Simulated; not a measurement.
The numbers below are computed, except where a source is named.
Rn I, configuration [Rn] (the NIST ground configuration). Code: a radial shooting solver on a logarithmic mesh with Libxc functionals. Model: non-relativistic Kohn-Sham, exchange-only PBE, spin-polarised, spherical densities, point nucleus; relativity is left out, which matters for an element this heavy. Some entries of the table are withheld. Estimate them.

| orbital | occ. | eigenvalue (eV) | <r> (bohr) | <1/r> (bohr^-1) |
|---|---|---|---|---|
| 1s | 2 | -87262.33 | 0.01759 | (1) |
| 2s | 2 | -14879.69 | 0.07383 | (2) |
| 2p | 6 | -14357.50 | 0.06231 | 20.24 |
| 3s | 2 | -3629.516 | 0.1849 | 7.895 |
| 3p | 6 | -3378.197 | 0.1757 | 7.856 |
| 3d | 10 | -2908.933 | (3) | 7.799 |
| 4s | 2 | (4) | 0.4003 | 3.518 |
| 4p | 6 | -736.9729 | 0.4014 | 3.436 |
| 4d | 10 | -528.0540 | 0.4018 | 3.272 |
| 4f | 14 | -241.9691 | (5) | 2.996 |
| 5s | 2 | -159.1453 | 0.8598 | 1.561 |
| 5p | 6 | -118.7753 | 0.9092 | (6) |
| 5d | 10 | -50.7615 | 1.063 | 1.232 |
| 6s | 2 | -15.8499 | 2.112 | 0.6049 |
| 6p | 6 | -6.8956 | 2.567 | 0.4972 |

Answer. 
(1) 1s <1/r> (bohr^-1): 85.45
(2) 2s <1/r> (bohr^-1): 20.19
(3) 3d <r> (bohr): 0.1527
(4) 4s eigenvalue (eV): -849.6354
(5) 4f <r> (bohr): 0.3994
(6) 5p <1/r> (bohr^-1): 1.463

Run time: the calculation behind this needed 0.43 s of wall time on one thread (processor not recorded).
